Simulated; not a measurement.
Species: He II. Configuration: 2p1 (not the ground configuration). All-electron calculation, scalar-relativistic Kohn-Sham, r2SCAN, spin-unpolarised, spherical densities, finite nucleus; meta-GGA in the generalised Kohn-Sham scheme; Gaussian nuclear charge, rms radius 1.6755 fm; without spin polarisation the odd electron is poorly described. Program: a radial shooting solver on a logarithmic mesh with Libxc functionals.

Normalised radial functions P(r) = r R(r), r in bohr:

r	1s
0.02504	0.1331
0.03035	0.1595
0.03648	0.1894
0.0442	0.2260
0.05312	0.2669
0.06437	0.3162
0.07737	0.3704
0.09375	0.4344
0.1127	0.5029
0.1365	0.5811
0.1641	0.6613
0.1989	0.7479
0.239	0.8302
0.2896	0.9099
0.3482	0.9740
0.4218	1.0197
0.5071	1.0349
0.6144	1.0130
0.7385	0.9511
0.8948	0.8456
1.076	0.7099
1.303	0.5500
1.579	0.3875
1.898	0.2505
2.3	0.1405
2.765	0.0699
3.35	0.0281
4.026	0.0094
4.879	0.0022
5.864	0.0004
7.106	0.0000
8.541	0.0000

1s (empty): eigenvalue -48.025 eV, 0 radial nodes, <r> = 0.760 bohr, 90 % of the charge inside 1.35 bohr.

Time and hardware: the calculation behind this took 0.03 s of wall time on one thread (processor not recorded).
